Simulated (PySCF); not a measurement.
All values below come from PBE-D3(BJ)/def2-TZVP // BP86-D3(BJ)/def2-SVP in PySCF. Isolated molecules, 0 K electronic values unless said otherwise. One relaxed conformer stands for a flexible species; it need not be the lowest. 

Reference species: [Hf(Cl)4] (neutral, multiplicity 1).

The coordination number comes out as 4 and the HOMO is -8.32 eV. The LUMO comes out as -3.05 eV and the mean distance from the central atom to its bonded neighbours is 2.338 Å.

Changed species: [Hf(Cl)(OCH3)3] (3 of 4 Cl replaced by OCH3; the reference has 0 of 4 Cl replaced by OCH3).

### Question
Predict the effect on the coordination number, HOMO, LUMO and mean distance from the central atom to its bonded neighbours.

### Answer
the coordination number hardly moves; the HOMO goes up by 1.85 eV, to -6.47 eV; the LUMO goes up by 2.34 eV, to -0.71 eV; the mean distance from the central atom to its bonded neighbours falls by 0.290 Å, to 2.048 Å.
